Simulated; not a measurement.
Am XLIX, configuration [Kr] 4d10 4f1. Calculated with a radial shooting solver on a logarithmic mesh with Libxc functionals: Dirac Kohn-Sham, BLYP, spin-unpolarised, spherical densities, finite nucleus; open shells fill j = l - 1/2 first; Fermi nuclear charge, rms radius 5.9048 fm.

Normalised radial functions P(r) = r R(r) (large component), r in bohr:

```
   r/bohr * 4d3/2, o 4f7/2 (the largest magnitude, 2.07, reaches the edge; | marks zero, & curves that meet)
0.0009653                             &
 0.001384                             &
 0.001967                             &
  0.00282                             &
 0.004042                             &
 0.005793                             &
 0.008303                             &
   0.0119                             o*
  0.01706                             o *
  0.02426                             o   *
  0.03477                             |o     *
  0.04983                             | o         *
  0.07142                             |   o            *
   0.1024                             |         o    *
   0.1467                             | *               o
   0.2103          *                  |                        o
   0.2991  *                          |                        o
   0.4286            *                |             o
   0.6144                         *   |   o
   0.8806                             &
```

4d3/2: eigenvalue -2826.6 eV, 1 radial node at r = 0.151 bohr, <r> = 0.301 bohr, 90 % of the charge inside 0.440 bohr. 4f7/2 (empty): eigenvalue -2434.4 eV, 0 radial nodes, <r> = 0.284 bohr, 90 % of the charge inside 0.422 bohr.

The run behind this took 0.12 s on one thread (processor not recorded).
